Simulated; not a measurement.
Results at the PBE0-D4/def2-TZVP geometry: LUMO energy (PBE0/def2-TZVPP) -0.96 eV; size of the dipole moment (PBE/def2-TZVPP) 1.43 D; zero-point energy (PBE0-D4/def2-TZVP) 177.9 kJ/mol.

Q: Which molecule gave them?
A. `N=CCN`
B. `B[CH2][SnH3]`
C. `[F][Al]1[NH]C[S]1`
D. `F[CH2][SnH3]`

A: B. The others give `F[CH2][SnH3]`: 0.11, 1.36, 129.4; `N=CCN`: -0.08, 1.99, 228.2; `[F][Al]1[NH]C[S]1`: -0.74, 2.32, 127.3.

Wall times of runs on species here: PBE0-D4/def2-TZVP vibrational analysis (4 runs), 65 s to 2.7 min each. They ran on 2 threads of various Arm Neoverse and Intel Xeon processors. Shared hosts; development build.
